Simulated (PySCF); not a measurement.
## Dipole moment and polarisability of SnCl(OMe)3

Compound: SnCl(OMe)3, C₃H₉ClO₃Sn.
Cartesian coordinates in Å at the PBE0-D3(BJ)/def2-SVP level; atoms count from 1:
```
atom  x, y, z in Å
Sn1    0.0128   -0.0256    0.0401
Cl2    0.1132   -0.0037    2.3840
O3     1.8283   -0.1955   -0.6763
C4     2.7121   -1.1734   -0.1822
H5     2.7850   -1.1670    0.9208
H6     3.7136   -0.9541   -0.5857
H7     2.4311   -2.1918   -0.5051
O8    -0.8044    1.6432   -0.5806
C9    -0.3473    2.8911   -0.1177
H10   -0.3070    2.9497    0.9856
H11   -1.0558    3.6585   -0.4684
H12    0.6520    3.1452   -0.5146
O13   -1.0717   -1.5426   -0.5593
C14   -2.3942   -1.7084   -0.1065
H15   -2.4677   -1.7338    0.9964
H16   -2.7596   -2.6747   -0.4895
H17   -3.0690   -0.9176   -0.4808
```

Level: PBE0/def2-SVPD (PySCF), static field, nuclei fixed, core orbitals frozen in the response. The polarisability tensor in these axes (au):

```
x   105.85  -0.20   0.20
y    -0.20 104.78   0.18
z     0.20   0.18  95.15
```

**Question.** What are the eigenvalues, a third of the trace, and Δα (Δα² = ½Σ(αi − αj)² over the three pairs)?

**Answer.** Principal values 95.14, 104.75 and 105.89 au; mean 101.92 au = 15.10 Å³ = 16.81 × 10⁻⁴⁰ C²·m²/J; Δα = 10.23 au (10 % of the mean).

**Question.** What is the dipole moment, and where does it point?

**Answer.** (-0.02, 0.09, 0.40) D, 0.41 D in size, pointing from the negative to the positive side. Measured along this direction, the outermost atoms are H7 at the negative end and Cl2 at the positive end.

**Question.** What would n − 1 = 2πNα be for an ideal gas of these molecules at 298.15 K and 1 atm, electronic part alone?

**Answer.** N = p/kT = 2.4615 × 10¹⁹ cm⁻³, so n − 1 = 2π × N × 15.10 × 10⁻²⁴ cm³ = 2336 × 10⁻⁶ at long wavelengths.

**Question.** Find the Langevin capture rate constant for NO+ (29.998 u) meeting this molecule (247.926 u), k = 2.342 × 10⁻⁹ cm³/s × √(α in Å³ / reduced mass in u).

**Answer.** The reduced mass is 26.76 u, so k = 1.76 × 10⁻⁹ cm³/s. The formula leaves out the permanent dipole, which adds to the capture rate.

**Question.** How large is μ²/3kT at 500 K beside α?

**Answer.** In Gaussian units μ²/3kT = 0.80 Å³ against 15.10 Å³, a ratio of 0.05; the Debye molar polarisation (4π/3)N_A(α + μ²/3kT) is 40.1 cm³/mol, leaving out the vibrational part.

**Question.** What molar refraction does this α imply?

**Answer.** Lorentz–Lorenz: R = (4π/3)N_A α = 2.5225 cm³/(mol·Å³) × 15.10 Å³ = 38.1 cm³/mol, in the limit of long wavelengths.

Geometry: PBE0-D3(BJ)/def2-SVP, one conformer, isolated molecule. Atoms past krypton carry effective core potentials; spin–orbit coupling is left out.

The TDDFT PBE0/def2-SVPD run behind this (17 atoms in its input) took 2.9 min of wall time on one thread of AMD EPYC, with a peak memory of 1.2 GiB. The host was shared, so the time is rough.
